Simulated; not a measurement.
# Relative stability

The two ends of one reaction step of CH7NOSi, closed shell (PBE0-D4/def2-TZVP).

A:

Si1  (-0.119, 0.412, -0.222)
N2  (1.375, -0.109, -0.871)
O3  (-0.001, 1.535, 0.987)
H4  (0.507, 2.324, 0.795)
H5  (-0.833, 0.999, -1.391)
C6  (-1.045, -0.989, 0.564)
H7  (1.752, 0.281, -1.717)
H8  (2.067, -0.609, -0.341)
H9  (-1.976, -0.638, 1.011)
H10  (-0.447, -1.446, 1.358)
H11  (-1.279, -1.761, -0.173)
(Å)

B:

```xyz
11
angstrom
Si -0.5050 0.7404 0.0883
N 1.3557 0.3787 -0.4795
O -0.3071 1.8122 1.1680
H 1.7509 1.2978 -0.6610
H -1.0086 1.0825 -1.2847
C -1.0583 -1.0037 0.4692
H 1.5018 -0.2174 -1.2892
H 1.8542 -0.0068 0.3179
H -2.1240 -0.9924 0.7137
H -0.5332 -1.4102 1.3377
H -0.9264 -1.6812 -0.3805
```

Computed with an electronic-structure code (basis: def2-TZVPP); correlated methods freeze the cores. B3LYP uses VWN-RPA correlation.

(1) Which structure is lower at CCSD(T), and by how much? (An estimate is asked for; the value comes from the calculation.)

T1 diagnostic: at most 0.014.

Results:

(1) Computed: A, by 129.3 kJ/mol (electronic energy, against the other). By their contacts, A is CH₇NOSi ([CH3][SiH]([NH2])[OH]) and B is CH₇NOSi ([CH3][SiH]([NH3])[O]).

All methods give the same order:

```csv
method,E(B) − E(A) (kJ/mol)
SPW92,123.1
PBE-D4,114.5
BLYP-D4,113.2
r2SCAN-D4,125.0
B97M-V,125.3
PBE0-D4,129.5
B3LYP-D4,126.4
r2SCAN0-D4,135.6
BHLYP-D4,141.6
CAM-B3LYP-D4,134.0
wB97X-V,132.8
wB97M-V,131.8
B2PLYP,126.1
PBE-QIDH,134.1
RPA on PBE,124.6
HF,154.8
MP2,126.3
CCSD,135.0
CCSD(T),129.3
```

Labels in which every atom is bracketed show which atoms are joined, not bond orders.

For scale, one of the runs: CCSD(T)/def2-TZVPP, 233 basis functions, launched by `dft run in.yaml --threads 4 --pin off --events-out ev --progress --plain --max-ram 9574MiB`. The run took 79 s on 4 CPU threads of an Arm Neoverse V1 (shared host), with 4.2 GiB of host memory at its peak.
